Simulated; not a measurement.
Reactions of CH$_{6}$MgO$_{2}$Si, SMILES `C[O][Mg][O][SiH3]`.

Isolated molecules relaxed with PBE0-D4/def2-TZVP; ΔE leaves out vibrations. CCSD(T)/CBS is the MP2 limit (def2-TZVPP, def2-QZVPP) plus CCSD(T) − MP2 in def2-TZVPP, frozen cores. This one scheme is used for every species. DFT in def2-TZVPP. Elements past krypton have def2 core potentials. For Br, Cd, Ge, Mg, Te outer-core shells are correlated without core-valence functions, which leaves a few kJ/mol of doubt a bond. Scalar relativity is left out up to krypton. Each species was taken in one conformer, which may not be the lowest.

```
                                                                     reaction  r2SCAN-D4 (kJ/mol)  PBE-D4 (kJ/mol)  CCSD(T)/CBS(def2) (kJ/mol)
     `C[O][Mg][O][SiH3]` + `CCO[SiH3]` → `CC(C)O[SiH3]` + `[OH][Mg][O][SiH3]`                 -70              -67                         -74
     `C[O][Mg][O][SiH3]` + `BN[SiH2]F` → `BN([SiH3])[SiH2]F` + `C[O][Mg][OH]`                  86               78                          85
         `C[O][Mg][O][SiH3]` + `CSC(O)=S` → `COC(=S)SC` + `[OH][Mg][O][SiH3]`                 -13              -13                         -14
                  `C[O][Mg][O][SiH3]` + H₂Te → `[SiH3][TeH]` + `C[O][Mg][OH]`                  62               47                          65
             `C[O][Mg][O][SiH3]` + `O[SiH]` → `[SiH]O[SiH3]` + `C[O][Mg][OH]`                  31               28                          32
`C[O][Mg][O][SiH3]` + `[CH3][Ge][OH]` → `[CH3][Ge][O][SiH3]` + `C[O][Mg][OH]`                  26               24                          27
  `C[O][Mg][O][SiH3]` + `[OH][Cd][Br]` → `[SiH3][O][Cd][Br]` + `C[O][Mg][OH]`                  18               19                          20
```

Largest T1 diagnostic: 0.016, for `CSC(O)=S`.

Wall-clock times of runs on species here (3 to 15 atoms): PBE-D4/def2-TZVPP single point (17 runs), 0.3 to 4.9 s each on 2 to 4 threads, plus one NVIDIA H100 GPU for one of the runs; PBE0-D4/def2-TZVP vibrational analysis (14 runs), 1.5 s to 7.9 min each on 2 to 4 threads. They ran on various AMD EPYC, Arm Neoverse and Intel Xeon processors (where recorded). Some hosts and some GPUs were shared, so the times are rough. The program was a development build.
